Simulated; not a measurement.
Results of a calculation; reference values are marked as such.
O3+, 5 electrons, occupied as 1s1.5 2s2 2p1.5 (fractional occupations, a model configuration). Code: a radial shooting solver on a logarithmic mesh with Libxc functionals. Model: scalar-relativistic Kohn-Sham, SCAN, spin-unpolarised, spherical densities, finite nucleus; meta-GGA in the generalised Kohn-Sham scheme; Fermi nuclear charge, rms radius 2.6991 fm.

Local quantities along the radius. ELF = 1/(1 + alpha^2) is the electron localisation function; alpha = (tau - tau_W)/tau_unif compares the Pauli kinetic energy density with that of the uniform gas. tau is taken from the large components.

```
   r/bohr * ELF (the largest magnitude, 1, reaches the edge; | marks zero)
  0.01259 |                                                      *
  0.01537 |                                                      *
  0.01863 |                                                      *
  0.02275 |                                                      *
  0.02779 |                                                      *
  0.03394 |                                                      *
  0.04146 |                                                      *
  0.05023 |                                                      *
  0.06135 |                                                      *
  0.07494 |                                                      *
  0.09153 |                                                      *
   0.1118 |                                                      *
   0.1355 |                                                      *
   0.1654 |                                                     *
   0.2021 |                                                *
   0.2468 |                           *
   0.2991 |       *
   0.3653 |  *
   0.4461 |     *
   0.5449 |                      *
   0.6656 |                                         *
   0.8064 |                                               *
    0.985 |                                                *
    1.203 |                                               *
    1.469 |                                         *
    1.795 |                          *
    2.175 |       *
    2.656 |*
    3.244 *
```

On this mesh the ELF has minima near r = 0.37 bohr, which separate the shells, and maxima near 0.98 (0.90).

The run behind this took 0.09 s on one thread (processor not recorded).
